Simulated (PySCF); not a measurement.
PySCF input (MN15/def2-TZVPD) for an excited triplet of TlCl, whose ground state is a closed-shell singlet; single point, no spin–orbit coupling:

```python
from pyscf import gto, scf, dft

mol = gto.M(
    atom='''
    Tl   -0.00000000   -0.00000000   -0.45035874
    Cl    0.00000000    0.00000000    2.14582694
    ''',
    basis='def2-tzvpd',
    ecp='def2-tzvp',
    charge=0,
    spin=2,
    symmetry='C2v',
    verbose=4,
)

mf = dft.UKS(mol, xc='mn15').density_fit(auxbasis='def2-universal-jkfit')
mf.grids.level = 4
mf.conv_tol = 1e-9
mf.max_cycle = 100
mf.max_memory = 1500
mf.kernel()
if not mf.converged:
    mf = mf.newton()
    mf.kernel(mf.make_rdm1())
mf.analyze()
```

Output:

```
ECP def2-tzvp not found for  Cl
PySCF version 2.14.0

[INPUT] verbose = 4
[INPUT] num. atoms = 2
[INPUT] num. electrons = 38
[INPUT] charge = 0
[INPUT] spin (= nelec alpha-beta = 2S) = 2
[INPUT] symmetry C2v subgroup None
[INPUT] Mole.unit = angstrom
[INPUT] Symbol           X                Y                Z      unit          X                Y                Z       unit  Magmom
[INPUT]  1 Tl     0.000000000000   0.000000000000  -0.450358740000 AA    0.000000000000   0.000000000000  -0.851054676404 Bohr   0.0
[INPUT]  2 Cl     0.000000000000   0.000000000000   2.145826940000 AA    0.000000000000   0.000000000000   4.055025227314 Bohr   0.0

nuclear repulsion = 72.7668539865146
point group symmetry = Coov, use subgroup C2v
symmetry origin: [0.00000000e+00 0.00000000e+00 7.71316761e-10]
symmetry axis x: [1. 0. 0.]
symmetry axis y: [0. 1. 0.]
symmetry axis z: [0. 0. 1.]
num. orbitals of irrep A1 = 44
num. orbitals of irrep A2 = 10
num. orbitals of irrep B1 = 24
num. orbitals of irrep B2 = 24
number of shells = 34
number of NR pGTOs = 169
number of NR cGTOs = 102
basis = def2-tzvpd
ecp = def2-tzvp

******** <class 'pyscf.df.df_jk.DFSymAdaptedUKS'> ********
method = DFSymAdaptedUKS
initial guess = minao
damping factor = 0
level_shift factor = 0
DIIS = <class 'pyscf.scf.diis.CDIIS'>
diis_start_cycle = 1
diis_space = 8
diis_damp = 0
SCF conv_tol = 1e-09
SCF conv_tol_grad = None
SCF max_cycles = 100
direct_scf = False
number electrons alpha = 20  beta = 18
XC library pyscf.dft.libxc version 7.1.2
    S. Lehtola, C. Steigemann, M. J. T. Oliveira, and M. A. L. Marques,  SoftwareX 7, 1–5 (2018)
XC functionals = mn15
    H. S. Yu, X. He, S. L. Li, and D. G. Truhlar,  Chem. Sci. 7, 5032–5051 (2016)
    H. S. Yu, X. He, S. L. Li, and D. G. Truhlar,  Chem. Sci. 7, 5032–5051 (2016)
radial grids:
    Treutler-Ahlrichs [JCP 102, 346 (1995); DOI:10.1063/1.469408] (M4) radial grids

becke partition: Becke, JCP 88, 2547 (1988); DOI:10.1063/1.454033
pruning grids: <function nwchem_prune>
grids dens level: 4
symmetrized grids: C2v
atomic radii adjust function: <function treutler_atomic_radii_adjust>
small_rho_cutoff = 0
Freeze 0 electrons in irreps []
    38 free electrons in irreps A1 A2 B1 B2
[...]
WARN: beta-B2 LUMO -0.246290003964316 < system HOMO -0.131455754511276

Extra cycle  E= -632.218134894184  delta_E= -1.76e-11  |g|= 2.86e-06  |ddm|= 1.25e-05
converged SCF energy = -632.218134894184  <S^2> = 2.0047713  2S+1 = 3.0031792
**** SCF Summaries ****
Total Energy =                        -632.218134894184232
Nuclear Repulsion Energy =              72.766853986514562
One-electron Energy =                -1081.387519638647518
Two-electron Energy =                  376.402530757948739
Two-electron Coulomb Energy =          419.135254230466387
DFT Exchange-Correlation Energy =      -42.732723472517655
HOMO-LUMO gap [eV] =                    -3.124799090183636
Wave-function symmetry = A2
alpha occupancy for each irrep:     A1   A2   B1   B2
                                    10    1    5    4
beta  occupancy for each irrep:     A1   A2   B1   B2
                                    10    1    4    3
**** MO energy ****
alpha MO #1 (A1 #1), energy= -100.441706398364 occ= 1
alpha MO #2 (A1 #2), energy= -9.26221483661777 occ= 1
alpha MO #3 (B2 #1), energy= -7.29206517169122 occ= 1
alpha MO #4 (A1 #3), energy= -7.26669062661699 occ= 1
alpha MO #5 (B1 #1), energy= -7.26490242457584 occ= 1
alpha MO #6 (A1 #4), energy= -4.91130924192399 occ= 1
alpha MO #7 (B2 #2), energy= -2.92530434207587 occ= 1
alpha MO #8 (A1 #5), energy= -2.92393633048084 occ= 1
alpha MO #9 (B1 #2), energy= -2.91353484128103 occ= 1
alpha MO #10 (A1 #6), energy= -0.926584172479437 occ= 1
alpha MO #11 (A1 #7), energy= -0.657158073994777 occ= 1
alpha MO #12 (B2 #3), energy= -0.655141169997253 occ= 1
alpha MO #13 (B1 #3), energy= -0.645876812768405 occ= 1
alpha MO #14 (A2 #1), energy= -0.645429663895857 occ= 1
alpha MO #15 (A1 #8), energy= -0.643244367581096 occ= 1
alpha MO #16 (A1 #9), energy= -0.494495425033188 occ= 1
alpha MO #17 (B2 #4), energy= -0.483609244972921 occ= 1
alpha MO #18 (B1 #4), energy= -0.446758574550367 occ= 1
alpha MO #19 (A1 #10), energy= -0.367032499048462 occ= 1
alpha MO #20 (B1 #5), energy= -0.131455754511276 occ= 1
alpha MO #21 (B2 #5), energy= -0.0417458078728865 occ= 0
alpha MO #22 (A1 #11), energy= 0.000628099733488617 occ= 0
alpha MO #23 (A1 #12), energy= 0.0228986759353335 occ= 0
alpha MO #24 (A1 #13), energy= 0.0701806595706548 occ= 0
alpha MO #25 (A2 #2), energy= 0.0734899397170885 occ= 0
alpha MO #26 (B2 #6), energy= 0.0864444518870648 occ= 0
alpha MO #27 (A1 #14), energy= 0.0866445048651589 occ= 0
alpha MO #28 (B1 #6), energy= 0.0871549318513129 occ= 0
alpha MO #29 (B1 #7), energy= 0.0918053084570987 occ= 0
alpha MO #30 (B2 #7), energy= 0.105217269609734 occ= 0
alpha MO #31 (A1 #15), energy= 0.119395853213797 occ= 0
alpha MO #32 (A1 #16), energy= 0.126044347060166 occ= 0
alpha MO #33 (B1 #8), energy= 0.139026261019948 occ= 0
alpha MO #34 (B2 #8), energy= 0.146082867971991 occ= 0
alpha MO #35 (A1 #17), energy= 0.184307223246129 occ= 0
alpha MO #36 (A2 #3), energy= 0.187087336817592 occ= 0
alpha MO #37 (A1 #18), energy= 0.206590429931949 occ= 0
alpha MO #38 (B2 #9), energy= 0.218342502531293 occ= 0
alpha MO #39 (B1 #9), energy= 0.228956594190428 occ= 0
alpha MO #40 (A1 #19), energy= 0.275935461746928 occ= 0
alpha MO #41 (A2 #4), energy= 0.282275344374692 occ= 0
alpha MO #42 (A1 #20), energy= 0.290716713039696 occ= 0
alpha MO #43 (A1 #21), energy= 0.315556995928177 occ= 0
alpha MO #44 (B1 #10), energy= 0.326267098057143 occ= 0
alpha MO #45 (B2 #10), energy= 0.326684347468708 occ= 0
alpha MO #46 (A1 #22), energy= 0.384688230769505 occ= 0
alpha MO #47 (B2 #11), energy= 0.470843051707484 occ= 0
alpha MO #48 (B1 #11), energy= 0.492443120977305 occ= 0
alpha MO #49 (A1 #23), energy= 0.537935340264745 occ= 0
alpha MO #50 (A2 #5), energy= 0.565670859943903 occ= 0
alpha MO #51 (A1 #24), energy= 0.572398179142912 occ= 0
alpha MO #52 (B2 #12), energy= 0.589530688433853 occ= 0
alpha MO #53 (B1 #12), energy= 0.609544660900164 occ= 0
alpha MO #54 (B1 #13), energy= 0.624969292392591 occ= 0
alpha MO #55 (B2 #13), energy= 0.635260139413679 occ= 0
alpha MO #56 (A1 #25), energy= 0.674299993877574 occ= 0
alpha MO #57 (B1 #14), energy= 0.719173461349188 occ= 0
alpha MO #58 (B2 #14), energy= 0.719762501914136 occ= 0
alpha MO #59 (A1 #26), energy= 0.731891990640189 occ= 0
alpha MO #60 (A2 #6), energy= 0.732244369260073 occ= 0
alpha MO #61 (A1 #27), energy= 0.734257760145933 occ= 0
alpha MO #62 (B2 #15), energy= 0.820065431324549 occ= 0
alpha MO #63 (B1 #15), energy= 0.823692421827769 occ= 0
alpha MO #64 (A1 #28), energy= 0.875268683202725 occ= 0
alpha MO #65 (A1 #29), energy= 0.947266951391853 occ= 0
alpha MO #66 (A2 #7), energy= 0.951344446197683 occ= 0
alpha MO #67 (B1 #16), energy= 0.96419283594099 occ= 0
alpha MO #68 (B2 #16), energy= 0.971709002282598 occ= 0
alpha MO #69 (A1 #30), energy= 0.974991859343649 occ= 0
alpha MO #70 (A1 #31), energy= 1.2041102311979 occ= 0
alpha MO #71 (A1 #32), energy= 1.79544483983323 occ= 0
alpha MO #72 (A2 #8), energy= 1.79616341590454 occ= 0
alpha MO #73 (B2 #17), energy= 1.84332889683313 occ= 0
alpha MO #74 (B1 #17), energy= 1.90290483762134 occ= 0
alpha MO #75 (A1 #33), energy= 1.92215496733234 occ= 0
alpha MO #76 (B2 #18), energy= 1.93386019374203 occ= 0
alpha MO #77 (B1 #18), energy= 1.94567280553512 occ= 0
alpha MO #78 (A2 #9), energy= 1.95892444403391 occ= 0
alpha MO #79 (B2 #19), energy= 1.96775418983253 occ= 0
alpha MO #80 (A1 #34), energy= 1.96840208761485 occ= 0
alpha MO #81 (B1 #19), energy= 2.00189715383493 occ= 0
alpha MO #82 (B1 #20), energy= 2.09383723482328 occ= 0
alpha MO #83 (B2 #20), energy= 2.09386775010637 occ= 0
alpha MO #84 (B2 #21), energy= 2.10689667553466 occ= 0
alpha MO #85 (A1 #35), energy= 2.12216493004929 occ= 0
alpha MO #86 (A2 #10), energy= 2.12611163246803 occ= 0
alpha MO #87 (A1 #36), energy= 2.14244129852913 occ= 0
alpha MO #88 (B1 #21), energy= 2.22257225782835 occ= 0
alpha MO #89 (B2 #22), energy= 2.28527062072231 occ= 0
alpha MO #90 (B1 #22), energy= 2.30455767995789 occ= 0
alpha MO #91 (A1 #37), energy= 2.35824913752934 occ= 0
alpha MO #92 (A1 #38), energy= 2.40480430761262 occ= 0
alpha MO #93 (A1 #39), energy= 2.7160467842771 occ= 0
alpha MO #94 (B2 #23), energy= 10.2002942297408 occ= 0
alpha MO #95 (B1 #23), energy= 10.2599588864776 occ= 0
alpha MO #96 (A1 #40), energy= 10.4344720972192 occ= 0
alpha MO #97 (A1 #41), energy= 24.4769548332344 occ= 0
alpha MO #98 (A1 #42), energy= 34.3999523469774 occ= 0
alpha MO #99 (B1 #24), energy= 35.42850456573 occ= 0
alpha MO #100 (B2 #24), energy= 35.4335155786046 occ= 0
alpha MO #101 (A1 #43), energy= 35.5275951760976 occ= 0
alpha MO #102 (A1 #44), energy= 128.95441468257 occ= 0
```

The SCF settled on a π→π* configuration (A2 in C2v), with the hole in a Cl 3p π orbital (B2) and the extra electron in a π* orbital (B1). This is a higher triplet than the σ→π* ³Π state, which would have B1 or B2 symmetry.
